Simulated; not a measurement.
`BOC(F)Cl`, relaxed with RKS PBE0-D4/def2-TZVP from a PBE-D4/def2-SVP geometry. The force threshold is 0.005 eV/Å; the program also tests the step.

Charge 0, multiplicity 1.

Start:

```xyz
8

B     0.639   -0.931   -0.837
O    -0.459   -0.174   -0.549
C    -0.535    0.583    0.613
F    -1.750    0.390    1.161
Cl   -0.332    2.323    0.206
H     1.567   -0.971   -0.048
H     0.609   -1.535   -1.886
H     0.261    0.315    1.341
```

**Question.** By how much does the energy fall, and how many steps does the optimiser take? (An estimate is asked.)

**Answer.** Computed: 3.52 kJ/mol, in 9 steps, 1 of them rejected.

**Question.** Which bonds change most? (An estimate is asked.)

**Answer.** The calculation gave: C3–Cl5 from 1.799 to 1.773 Å; B1–H6 from 1.219 to 1.199 Å; B1–H7 from 1.211 to 1.191 Å; C3–H8 from 1.112 to 1.092 Å.

**Question.** Give the relaxed structure. (Best estimate.)

**Answer.** The program gave:
```xyz
8

B     0.627   -0.940   -0.824
O    -0.423   -0.118   -0.577
C    -0.507    0.599    0.588
F    -1.695    0.340    1.156
Cl   -0.405    2.334    0.238
H     1.499   -1.046   -0.008
H     0.611   -1.521   -1.863
H     0.293    0.353    1.290
```

Wall-clock times of runs on this molecule (8 atoms): PBE0-D4/def2-SVP single point, 1.6 s; PBE0-D4/def2-TZVP relaxation, 54 s; PBE0-D4/def2-TZVP vibrational analysis, 2.7 min. They ran on 2 threads of Arm Neoverse V1. The hosts were shared with other jobs. The program was a development build.
